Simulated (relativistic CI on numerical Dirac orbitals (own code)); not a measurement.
What each ingredient does to the levels of Ac63+

Base calculation: Dirac-Coulomb-Breit CI, KLI orbitals optimised for each configuration, a model potential for QED, unscaled Slater integrals.

Configuration list (outside the closed core [Ne]): 3s²3p⁶3d⁸, 3s²3p⁵3d⁹, 3s²3p⁴3d¹⁰, 3s3p⁶3d⁹, 3p⁶3d¹⁰, 3s3p⁵3d¹⁰, 3s²3p⁶3d⁷4s, 3s²3p⁶3d⁷4p, 3s²3p⁴3d⁹4s, 3s²3p⁶3d⁷4d, 3s²3p⁴3d⁹4p, 3s²3p⁵3d⁸4s, 3s²3p⁶3d⁷4f, 3s²3p⁴3d⁹4d, 3s²3p⁵3d⁸4p, 3s3p⁵3d⁹4s, 3s²3p⁶3d⁶4s², 3s3p⁵3d⁹4p, 3s²3p⁵3d⁸4d, 3s²3p⁶3d⁶4s4p, 3s3p⁶3d⁸4s, 3s3p⁵3d⁹4d, 3s²3p⁵3d⁸4f, 3s²3p⁶3d⁷5s, 3p⁶3d⁹4s, 3s²3p⁶3d⁶4s4d, 3s²3p⁶3d⁶4p², 3s²3p⁶3d⁷5p, 3s²3p⁵3d⁷4s², 3s3p⁶3d⁸4p, 3p⁶3d⁹4p, 3s²3p⁶3d⁶4p4d, 3s²3p⁶3d⁷5d, 3s²3p⁶3d⁷5f, 3s²3p⁵3d⁷4s4p, 3s²3p⁶3d⁷5g. Levels of other configurations are missing.

The lowest level and the first level of each name with at least 55 % of one term (blank where a level has no safe partner in the second run):

| Level | Base (eV) | Shift (eV) |
| --- | --- | --- |
| 3s²3p⁶3d⁸ ³F4 | 0.00 | 0.00 |
| 3s²3p⁶3d⁸ ³F3 | 160.80 | +0.36 |
| 3s²3p⁶3d⁸ ¹G4 | 178.93 | -1.62 |
| 3s²3p⁶3d⁸ ³P1 | 180.41 | -1.40 |
| 3s²3p⁶3d⁸ ³F2 | 330.70 | -0.17 |
| 3s²3p⁵3d⁹ ³F°4 | 628.55 | +1.77 |
| 3s²3p⁵3d⁹ ³D°3 | 661.69 | -1.29 |
| 3s²3p⁵3d⁹ ¹P°1 | 675.86 | -2.58 |
| 3s²3p⁵3d⁹ ³P°0 | 818.78 | -0.96 |
| 3s²3p⁵3d⁹ ³F°3 | 820.51 | -1.38 |
| 3s²3p⁴3d¹⁰ ³P2 | 1296.95 | -0.16 |
| 3s²3p⁴3d¹⁰ ¹S0 | 1324.26 | -2.91 |
| 3s²3p⁵3d⁹ ³F°2 | 1583.02 | +0.49 |
| 3s3p⁶3d⁹ ³D3 | 1755.85 | +0.14 |

At this charge energies of transitions that change n are usually good to better than 1 %, and those within a shell (Δn = 0) to a few per cent.

(1) One thing was changed in a second run, which moved the levels as shown. Which?
A. one mean potential for all configurations
B. configuration mixing switched off
C. valence Slater integrals scaled by 0.9
D. Breit term removed
E. QED terms removed

## Answers

(1) C. Valence Slater integrals scaled by 0.9. Scaling acts on the splittings between terms and on the mixing, and leaves the fine structure of pure LS terms nearly alone; in jj coupling it moves the levels of one term differently.

LS names give the leading component of a level, which can be under half, so a name can repeat, a term be missing and a line seem to break the LS rules.

Cost: two timed runs behind this took 7 s of wall time each, on one thread (processor not recorded).
